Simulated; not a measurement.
Values are calculated unless marked as measured or tabulated.
All-electron atom: Fm91+ in [He] 2s2 2p5 (the NIST ground configuration).

Code: a radial shooting solver on a logarithmic mesh with Libxc functionals. Model: scalar-relativistic Kohn-Sham, exchange-only B88, spin-unpolarised, spherical densities, point nucleus.

Energy parts (hartree):
| part | energy |
|---|---|
| total | -20897.2621 |
| kinetic | 27982.8164 |
| electron-nucleus | -49690.5130 |
| Hartree | 1000.3978 |
| exchange | -189.9633 |

Orbitals (lengths in bohr, moments of r in powers of bohr):
orbital  occ.  eigenvalue (hartree)      <r^2>
1s          2             -5646.992  0.0002032
2s          2             -1379.752   0.002915
2p          5             -1179.459   0.002709

The highest occupied level is 2p at -32095 eV. For comparison, the ionisation energy in NIST's Atomic Spectra Database is 30800 eV (theoretical). In exact Kohn-Sham theory the highest level is minus the ionisation energy, but local and semilocal functionals leave it too shallow, through self-interaction and a potential that decays too fast; potentials with the right tail come closer. The density falls to 0.001 e/bohr^3 at r = 0.23 bohr.

Beside tabulated values, note that spin-unpolarised runs miss the spin-polarisation part of the exchange energy of open shells, and scalar-relativistic runs lack spin-orbit coupling.

Timing: the run behind this needed 0.06 s of wall time on one thread (processor not recorded).
